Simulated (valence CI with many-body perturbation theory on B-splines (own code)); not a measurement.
Md⁶⁸⁺ in brief

Method: valence CI with perturbative core correlation (CI+MBPT): five valence electrons over a frozen Dirac-Fock core [Ar] 3d10, radial functions for each j: 11 s, 11 p, 10 d, 8 f, 5 g, 2 h, with the one-electron correlation potential Σ1, the two-electron term Σ2, the three-electron term Σ3, Breit, model QED; selected CI, second order for the rest, scaled by the run's own slope (own B-spline code, finite nucleus).

The last digits are not significant, and no measured levels were compared; by estimate large intervals hold to a few tenths of a per cent, small ones and those within an open d or f shell to about a per cent. Among the levels kept, up to 2100 cm⁻¹ of a level comes from second order outside the variational space, and about a tenth of that is noise between levels of different J, which matters for small intervals.

Levels are named by their leading jj configuration (3d3/2^4 stands for four electrons in 3d with j = 3/2), which in mixed levels can hold well under half, so a name can repeat and another be missing.

Rates and lifetimes use the calculated energies. Strong lines usually hold to 10 to 20 %, long lifetimes can be off by a factor of two.

Q: What is the ground level?

A: (4s^2 4p1/2^2 4p3/2) J=3/2, composition 49 % 4s2 4p3 2P° + 27 % 4s2 4p3 2D° + 23 % 4s2 4p3 4S°, g = 1.332.

Q: Among levels below 113.72 Ry, which E1 lines absorb most strongly from the ground level?

A: to (4s^2 4p1/2 4p3/2 4d3/2) J=5/2 at 1.560 nm, f = 0.866; to (4s^2 4p1/2 4p3/2 4d3/2) J=3/2 at 1.553 nm, f = 0.835; to (4s 4p1/2^2 4p3/2^2) J=3/2 at 1.736 nm, f = 0.351.

Q: Where does the other parity begin?

A: At (4s^2 4p1/2^2 4d3/2) J=3/2, 18.72 Ry.

Q: Name the longest-lived excited levels whose lifetime is computed, and their main decay.

A: (4s^2 4p1/2 4p3/2 4d5/2) J=9/2 at 64.21 Ry lives 4.90 ns, mostly by E2 to (4s^2 4p1/2^2 4d5/2) J=5/2; (4s^2 4p1/2 4p3/2^2) J=5/2 at 38.07 Ry lives 2.46 ns, mostly by E2 to (4s^2 4p1/2^2 4p3/2) J=3/2; (4s^2 4p1/2 4p3/2^2) J=1/2 at 38.88 Ry lives 1.29 ns, mostly by M1 to (4s^2 4p1/2^2 4p3/2) J=3/2.

Q: What is the ionisation energy?

A: 4975.8 eV; NIST lists 4970 ± 50 eV (theoretical).

Q: How well does LS coupling describe the low levels?

A: Among the lowest 20 levels the leading LS term, summed over configurations, holds 55 % on average. For single configurations the figures are 54 % in LS and 98 % in jj coupling. Terms mix most in the J = 5/2 level at 27.07 Ry, where the leading one holds 36 %.

A run of the calculation behind this took 4.9 min (wall time) on one thread of Arm Neoverse V2. The host was shared with other jobs, which can slow a run.
